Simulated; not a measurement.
Two members of one family (Oligo(thienothiophene), aryl ends), computed with an electronic-structure code in the gas phase. Binding counts from free atoms in the multiplicity of their measured ground term, without zero-point energy. Sets without diffuse functions give affinities that are too small. A dash marks a value that wasn't run or was left out as unsound. The structures are stationary points that may keep the symmetry of their start.

First: C39H19F3OS8 (singlet, charge 0, PBE-D4/def2-SVP geometry).

Cartesian coordinates in Å:
```
C -6.255 -16.461 -3.266
O -5.686 -15.584 -4.220
C -5.240 -14.371 -3.800
C -4.676 -13.537 -4.790
C -4.192 -12.275 -4.455
C -4.249 -11.785 -3.124
C -3.744 -10.460 -2.771
C -3.635 -9.877 -1.509
C -3.103 -8.566 -1.571
S -2.729 -7.330 -0.401
C -2.162 -6.236 -1.673
C -1.685 -4.923 -1.327
C -1.581 -4.339 -0.061
C -1.071 -3.022 -0.131
S -0.709 -1.777 1.032
C -0.171 -0.676 -0.246
C 0.298 0.641 0.095
C 0.377 1.237 1.357
C 0.903 2.548 1.285
S 1.260 3.797 2.445
C 1.844 4.877 1.168
C 2.327 6.190 1.509
C 2.348 6.810 2.761
C 2.903 8.110 2.692
S 3.205 9.383 3.837
C 3.867 10.433 2.575
C 4.330 11.776 2.908
C 3.995 12.394 4.138
C 4.417 13.685 4.451
C 5.200 14.430 3.535
C 5.666 15.792 3.784
F 6.456 16.334 2.826
C 5.401 16.604 4.839
F 4.644 16.269 5.876
F 5.875 17.832 4.949
C 5.548 13.815 2.306
C 5.125 12.522 2.003
C 3.858 9.804 1.329
C 3.313 8.500 1.398
S 3.005 7.229 0.247
C 1.761 4.281 -0.093
C 1.233 2.972 -0.021
S 0.885 1.720 -1.181
C -0.273 -1.262 -1.512
C -0.779 -2.580 -1.441
S -1.145 -3.823 -2.605
C -2.263 -6.818 -2.940
C -2.794 -8.128 -2.875
S -3.176 -9.364 -4.039
C -4.821 -12.634 -2.148
C -5.308 -13.906 -2.469
H -5.531 -16.730 -2.465
H -6.541 -17.378 -3.813
H -7.164 -16.026 -2.792
H -4.628 -13.911 -5.822
H -3.748 -11.651 -5.246
H -3.926 -10.386 -0.581
H -1.867 -4.860 0.862
H 0.061 0.731 2.278
H 1.968 6.331 3.673
H 3.368 11.852 4.864
H 4.128 14.120 5.416
H 6.167 14.369 1.587
H 5.434 12.071 1.049
H 4.207 10.288 0.408
H 2.072 4.789 -1.016
H 0.010 -0.741 -2.435
H -1.962 -6.300 -3.861
H -4.897 -12.294 -1.106
H -5.746 -14.525 -1.675
```

```json
{"level": "PBE-D4/def2-SVP", "HOMO (eV)": "-4.38", "LUMO (eV)": "-2.96", "gap (eV)": "1.42", "vertical IE (eV)": "5.54", "vertical EA (eV)": "1.89", "vertical triplet (eV)": "1.35", "binding per atom (eV)": "5.59"}
{"level": "r2SCAN-D4/def2-SVP", "HOMO (eV)": "-4.57", "LUMO (eV)": "-3.04", "gap (eV)": "1.53", "vertical IE (eV)": "–", "vertical EA (eV)": "–", "vertical triplet (eV)": "–", "binding per atom (eV)": "5.36"}
{"level": "PBE0-D4/def2-SVP", "HOMO (eV)": "-5.13", "LUMO (eV)": "-2.54", "gap (eV)": "2.59", "vertical IE (eV)": "5.95", "vertical EA (eV)": "1.81", "vertical triplet (eV)": "1.64", "binding per atom (eV)": "5.43"}
```

Second: C51H23F3OS12 (singlet, charge 0, PBE-D4/def2-SVP geometry).

Cartesian coordinates in Å:
```
C -20.783 7.373 -9.413
O -20.500 6.065 -8.952
C -19.273 5.816 -8.424
C -18.247 6.777 -8.288
C -17.015 6.407 -7.734
C -16.761 5.089 -7.291
C -15.472 4.725 -6.708
C -14.462 5.563 -6.240
C -13.350 4.833 -5.750
S -11.815 5.253 -5.042
C -11.381 3.545 -4.865
C -10.111 3.185 -4.290
C -9.108 4.024 -3.795
C -8.001 3.288 -3.310
S -6.470 3.698 -2.591
C -6.028 1.989 -2.448
C -4.757 1.619 -1.885
C -3.753 2.447 -1.373
C -2.641 1.701 -0.917
S -1.103 2.094 -0.201
C -0.655 0.382 -0.116
C 0.623 -0.003 0.421
C 1.642 0.810 0.924
C 2.753 0.050 1.356
S 4.301 0.420 2.063
C 4.741 -1.295 2.109
C 6.015 -1.713 2.634
C 6.411 -3.008 2.980
C 7.742 -3.038 3.454
S 8.810 -4.283 4.039
C 10.098 -3.102 4.330
C 11.358 -3.543 4.866
C 11.726 -4.830 5.271
C 13.058 -4.869 5.746
S 14.105 -6.107 6.378
C 15.425 -4.949 6.599
C 16.705 -5.394 7.138
C 16.867 -6.684 7.704
C 18.090 -7.114 8.215
C 19.223 -6.263 8.191
C 20.537 -6.641 8.703
F 21.505 -5.696 8.611
C 20.933 -7.817 9.257
F 22.162 -8.044 9.685
F 20.142 -8.867 9.435
C 19.067 -4.970 7.632
C 17.842 -4.550 7.118
C 15.055 -3.666 6.191
C 13.724 -3.625 5.713
S 12.680 -2.384 5.079
C 9.704 -1.806 3.983
C 8.379 -1.778 3.489
S 7.310 -0.534 2.901
C 3.719 -2.107 1.608
C 2.604 -1.346 1.191
S 1.055 -1.720 0.488
C -1.665 -0.443 -0.621
C -2.777 0.303 -1.070
S -4.311 -0.092 -1.792
C -7.033 1.152 -2.941
C -8.138 1.888 -3.425
S -9.669 1.476 -4.148
C -12.389 2.701 -5.337
C -13.495 3.432 -5.834
S -15.029 3.019 -6.542
C -17.809 4.142 -7.435
C -19.037 4.493 -7.991
H -20.089 7.687 -10.226
H -21.815 7.349 -9.813
H -20.732 8.123 -8.592
H -18.393 7.812 -8.621
H -16.222 7.168 -7.663
H -14.543 6.657 -6.234
H -9.192 5.119 -3.793
H -3.840 3.541 -1.341
H 1.568 1.905 0.968
H 5.747 -3.878 2.905
H 11.044 -5.690 5.221
H 16.005 -7.368 7.753
H 18.161 -8.123 8.643
H 19.932 -4.294 7.598
H 17.771 -3.546 6.675
H 15.722 -2.798 6.258
H 10.359 -0.933 4.092
H 3.802 -3.199 1.534
H -1.581 -1.538 -0.656
H -6.952 0.057 -2.942
H -12.314 1.606 -5.314
H -17.659 3.108 -7.088
H -19.846 3.756 -8.100
```

**Question.** Estimate how these quantities change from the first to the second (second minus first).

**Answer.** 
| level | Δ HOMO (eV) | Δ LUMO (eV) | Δ gap (eV) | Δ vertical IE (eV) | Δ vertical EA (eV) | Δ vertical triplet (eV) | Δ binding per atom (eV) |
| --- | --- | --- | --- | --- | --- | --- | --- |
| PBE-D4/def2-SVP | 0.04 | -0.10 | -0.14 | -0.22 | 0.27 | -0.11 | 0.04 |
| r2SCAN-D4/def2-SVP | 0.04 | -0.11 | -0.15 | – | – | – | 0.03 |
| PBE0-D4/def2-SVP | 0.06 | -0.12 | -0.18 | -0.18 | 0.23 | -0.05 | 0.04 |

Wall time of the runs with 70 to 90 atoms in the input: r2SCAN-D4/def2-SVP single point (2 runs), 10 to 12 s each; PBE-D4/def2-SVP single point (8 runs), 7 to 20 s each; PBE0-D4/def2-SVP single point (8 runs), 15 to 57 s each; PBE-D4/def2-SVP relaxation (2 runs), 47 to 57 s each. They ran on one NVIDIA H100 GPU, with 5 to 11 threads of AMD EPYC 7R13. Launch command of the longest: `dft run in.yaml --threads 11 --pin off --events-out ev --progress --plain --max-ram 174080MiB --backend cuda --devices 0, --max-vram 75GiB`. The times give a sense of scale, and aren't a controlled comparison. The hosts and some GPUs were shared, and the program was a development build.
